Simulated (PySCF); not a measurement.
# Distorted geometries of [Yb(ox)]+

[Yb(ox)]+ (singlet in the valence; each metal's 4f electrons, 13 of them, lie in its core potential, out of spins and levels). PySCF 2.14.0, RKS TPSS, Yb lcecp-1-SVP with ECP59, O def2-SVP, C def2-SVP; non-relativistic Hamiltonian with scalar-relativistic core potentials where named; density fitting; no spin-orbit coupling. Relaxed geometry:

```xyz
7

Yb    0.0000    0.0000   -0.6964
O     1.2606    0.0000    0.8156
O    -1.2606    0.0000    0.8156
C     0.7896    0.0000    2.1356
C    -0.7896    0.0000    2.1356
O     1.4724    0.0000    3.1056
O    -1.4724    0.0000    3.1056
```

Order these distorted geometries by energy above the relaxed one, lowest first.
A.
```xyz
7

Yb   -0.0107   -0.0400   -0.6460
O     1.2856    0.0757    0.8559
O    -1.1768   -0.0651    0.7783
C     0.7322    0.0305    2.0425
C    -0.7597   -0.0016    2.0802
O     1.4032    0.0271    3.2102
O    -1.4739   -0.0266    3.0961
```
B.
```xyz
7

Yb    0.0369   -0.0142   -0.7149
O     1.2811   -0.0401    0.8073
O    -1.2536   -0.0109    0.8321
C     0.7818   -0.0221    2.1482
C    -0.7763   -0.0042    2.1111
O     1.4489    0.0432    3.1364
O    -1.5187    0.0483    3.0969
```
C.
```xyz
7

Yb   -0.1293   -0.0959   -0.6714
O     1.1896    0.0034    0.8508
O    -1.1681    0.0687    0.7782
C     0.7779    0.1008    2.1588
C    -0.6695   -0.0744    2.1952
O     1.4945   -0.0626    2.9751
O    -1.4950    0.0600    3.1305
```

B (0.14 eV), A (1.28 eV), C (1.84 eV).

Which forces (eV/Å) act in the one that lies 0.14 eV up?


```
Yb  -0.30 -0.02  0.64
O   -0.18 -0.05  0.42
O    0.48 -0.03 -1.09
C    0.53  0.28  0.44
C   -2.50  0.17  2.82
O   -0.32 -0.17 -0.86
O    2.30 -0.18 -2.37
```
Forces carry noise of the integration grid, about 0.01 to 0.03 eV/Å.

No frequency check is given that shows the relaxed geometry to be a minimum. An lcecp potential fixes the number of 4f electrons, so in runs with it no electron can move into or out of that shell.

Timing: 4 timed runs behind this (inputs of 7 atoms) took 7 s to 1.7 min of wall time each, on 2 threads of Intel Xeon 6975P-C (Granite Rapids). The hosts were shared with other jobs, which can slow a run.
